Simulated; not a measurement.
Results of a calculation; reference values are marked as such.
All-electron atom: U XVII in [Xe] 4f14 5d8. Code: a radial shooting solver on a logarithmic mesh with Libxc functionals. Model: scalar-relativistic Kohn-Sham, LDA (Slater exchange, VWN5 correlation), spin-polarised, spherical densities, finite nucleus; open shells are filled with parallel spins first (spin-orbit coupling, left out, can overturn this in heavy ions); Fermi nuclear charge, rms radius 5.8571 fm.

X-ray form factor f0, the Fourier transform of the density (f0(0) = 76):

sin(theta)/lambda (1/angstrom),f0 (electrons)
0.05,75.714
0.1,74.868
0.15,73.503
0.2,71.679
0.25,69.476
0.3,66.980
0.4,61.478
0.5,55.837
0.6,50.540
0.8,41.791
1,35.327
1.25,29.167
1.5,24.249
2,17.585

Timing: the run behind this took 0.27 s of wall time on one thread (processor not recorded).
